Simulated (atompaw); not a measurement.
Building the PAW (atompaw) potential for Pr (PBEsol, scalar-relativistic).

| Item | Value |
| --- | --- |
| Element | Pr (Z = 59) |
| Generator | atompaw 4.2.0.5 |
| Type | PAW |
| Functional | PBEsol |
| Relativity | scalar-relativistic |
| Frozen core | [Kr] 4d10 4f2 |
| Valence charge | 11 |
| Reference configuration | 5s2 5p6 5d1 6s2 6p0 |
| Partial waves | 5s (bound): rc 1.65 bohr; 6s (bound): rc 3.00 bohr; 5p (bound): rc 2.90 bohr; 6p (bound, empty): rc 3.00 bohr; 5d (bound): rc 3.00 bohr; 5d channel at 0.6 Ry: rc 2.65 bohr |
| Local potential | bessel scheme, radius 2.45 bohr |
| Core correction | smooth core density matched at 2.55 bohr |
| Augmentation charge | besselshape compensation charge, radius 2.80 bohr; PAW radius 3.00 bohr; waves and projectors: modrrkj vanderbiltortho |

All-electron outer shells of the reference configuration (PBEsol, scalar-relativistic, ld1.x):

```
shell  level (eV)  outermost node (bohr)  outermost maximum (bohr)
   4d     -116.78                   0.30                      0.64
   5s      -42.19                   0.73                      1.33
   5p      -23.97                   0.79                      1.51
   4f       -6.26                      –                      0.68
   6s       -3.83                   1.77                      3.66
   5d       -3.02                   0.90                      2.11
   6p       -1.33                   2.11                      4.82
```

Estimate the cutoffs (Ry, on a coarse ladder) from which the occupation-weighted sum of valence levels, in a spherical-Bessel basis at the reference potential, stays within 10 and 1 mRy of its value at 400 Ry.

18 Ry and 35 Ry.

What does a ghost test show?

No extra level below or beside the all-electron valence levels (s, p, d, f tested).

Is the overlap operator S = 1 + Σ q|β⟩⟨β| positive definite (Bessel basis up to 400 Ry)?

Yes: its lowest eigenvalue is 0.07 (d channel).

Which valence shell sets the plane-wave cutoff?

5s: its level needs 21 Ry to come within 1 mRy, against 10 Ry for 5p.

The atompaw run behind this took 19 s on one thread (processor not recorded).
